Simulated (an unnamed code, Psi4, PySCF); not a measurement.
C$_{3}$H$_{4}$N$_{2}$, charge -1, doublet, at a GFN2-xTB geometry (a state made from the parent by changing its charge; the spin is typed, not shown lowest) (in this run its highest filled SCF level lies above zero, so its values depend strongly on the basis, on diffuse functions most of all), atoms displaced at random by about 0.08 Å a coordinate. Base run: PBE/STO-3G, gradient (PySCF).

The PySCF input:
```python
from pyscf import gto, scf, dft

mol = gto.M(
    atom='''
C     0.130498    1.126291    0.115675
C     1.037659    0.372725   -0.146943
N     0.807715   -0.951204   -0.025408
N    -0.593583   -0.885186    0.155813
C    -1.062897    0.471191    0.037954
H     0.254140    2.117411    0.034264
H     2.088613    0.509452   -0.098515
H    -0.964922   -1.446963   -0.691490
H    -2.070416    0.632396    0.543691
''',
    basis='sto-3g',
    charge=-1,
    spin=1,
    verbose=4,
)

mf = dft.UKS(mol)
mf.xc = 'pbe'
mf.kernel()
g = mf.nuc_grad_method()
grad = g.kernel()
```

Programs used: unnamed code, Psi4, PySCF; a row that names a program was run with it.

The coordinate followed is y of atom 6.

Each row names what was changed in the base input (with any setting that the change needs).

```
change                                                  dE/dx (Eh/bohr)  net force (Eh/bohr)
------------------------------------------------------  ---------------  -------------------
base                                                          -0.099181             0.000017
grids.level = 1; grid_response = off                          -0.099177             0.000126
grid_response = on                                            -0.099181             0.000000
grids.level = 0; grid_response = off                          -0.100290             0.010563
grids.level = 5; grid_response = off                          -0.099181             0.000001
conv_tol = 1e-6                                               -0.099189             0.000017
density fitting = on                                          -0.099186             0.000017
finite difference step (bohr) = 1e-3; conv_tol = 1e-11        -0.099181                    -
finite difference step (bohr) = 1e-5; conv_tol = 1e-11        -0.099181                    -
code = unnamed                                                 -0.099181             0.000000
code = psi4                                                   -0.099186             0.000017
grids.level = 5; grid_response = on                           -0.099181             0.000000
```

The net force is zero for an exact gradient.

Open shells are given as the SCF converged; they aren't shown to be the lowest states, and a large step between rows can be another state.
